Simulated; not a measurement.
Polarisability of the selenium ion Se4+, [Ar] 3d10 4s2, at imaginary frequency. All-electron calculation, non-relativistic Kohn-Sham, PBE, spin-polarised, spherical densities, point nucleus. Program: a radial shooting solver on a logarithmic mesh with Libxc functionals. Response by self-consistent Sternheimer equations with the Hartree and adiabatic LDA kernel.

w (hartree)  alpha1(iw) (bohr^3)  alpha2(iw) (bohr^5)
0.00266                    4.996                8.688
0.0143                     4.994                8.687
0.0360                     4.980                8.680
0.0697                     4.934                8.658
0.118                      4.822                8.602
0.186                      4.588                8.479
0.280                      4.163                8.227
0.413                      3.504                7.746
0.605                      2.669                6.898
0.892                      1.826                5.576
1.35                       1.147                3.877
2.12                      0.6850                2.213
3.59                      0.3864                1.014
6.94                      0.1823               0.3589
17.5                     0.04996              0.07590

Static values: alpha1 = 4.997 bohr^3 (0.7404 angstrom^3; uncoupled 8.492), alpha2 = 8.688 bohr^5, alpha3 = 28.02 bohr^7. C6 = 13.10, C8 = 146.6, triple-dipole C9 = 45.79 atomic units. One-pole (London) frequency 4 C6 / (3 alpha1^2) = 0.700 hartree, against 2.234 for minus the highest occupied eigenvalue.

The run behind this needed 0.73 s of wall time on one thread (processor not recorded).
